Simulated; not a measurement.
Os XV, configuration [Kr] 4d10 4f14 5s1 6s1 (not the ground configuration). Method: Dirac Kohn-Sham, BLYP, spin-unpolarised, spherical densities, finite nucleus; Fermi nuclear charge, rms radius 5.4126 fm; computed with a radial shooting solver on a logarithmic mesh with Libxc functionals.

Radial electron density D(r) = 4 pi r^2 rho(r):

```
   r/bohr * D(r) (the largest magnitude, 137, reaches the edge; | marks zero)
0.0006627 | *
0.0008769 |  *
  0.00117 |    *
 0.001547 |      *
 0.002064 |         *
 0.002731 |              *
 0.003642 |                    *
 0.004819 |                          *
 0.006377 |                                  *
 0.008505 |                                        *
  0.01125 |                                           *
  0.01501 |                                          *
  0.01986 |                                       *
  0.02649 |                                      *
  0.03505 |                                            *
  0.04637 |                                                     *
  0.06185 |                                                      *
  0.08183 |                                              *
   0.1091 |                                            *
   0.1444 |                                                  *
   0.1926 |                                           *
   0.2548 |                            *
   0.3372 |                             *
   0.4497 |                              *
    0.595 |                  *
   0.7936 |      *
     1.05 | *
    1.401 |*
    1.853 *
    2.452 *
     3.27 *
```

D(r) has 4 maxima, at r = 0.0121, 0.0549, 0.153, 0.402 bohr, and minima at 0.0237, 0.0984, 0.285 bohr, inside which lie 2.03, 11.11, 30.10 electrons.

Cost: the calculation behind this needed 0.14 s of wall time on one thread (processor not recorded).
